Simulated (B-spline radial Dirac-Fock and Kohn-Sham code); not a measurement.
## K-line shifts caused by a second vacancy in Po⁷⁺

System: the Po⁷⁺ ion, [Xe] 4f14 5d9.

These are calculated numbers from a B-spline atomic structure program; the model is Dirac-Fock energy differences between relaxed states, corrected for Breit and QED terms. Each two-hole energy is an average over J within one jj subconfiguration, not an observable level; in light atoms, where LS coupling holds, the j-resolved values are not observed lines, and for a K spectator the Kα1 hypersatellite is nearly forbidden. No correlation.

Lines without a spectator: Kα2 (K-L2) 76857.3 eV, Kα1 (K-L3) 79285.5 eV, Kβ3 (K-M2) 89246.5 eV, Kβ1 (K-M3) 89797.5 eV. Shifts in eV with one spectator hole (a dash: not computed, or left out as unreliable):

```
spectator hole      Kα2      Kα1      Kβ3      Kβ1
        K (1s)  +1198.1  +1318.9  +1560.0  +1588.7
    L2 (2p1/2)   +161.4   +226.0        –   +407.7
    L3 (2p3/2)   +105.2   +121.9   +278.7        –
    M2 (3p1/2)        –    +37.6    +67.3    +80.3
    M3 (3p3/2)   +17.09        –    +51.6    +53.4
    M4 (3d3/2)    +5.40    +2.31        –        –
```

Run: 70 s of CPU time on 1 thread of Neoverse-N1 (shared host), peak memory 0.55 GiB.
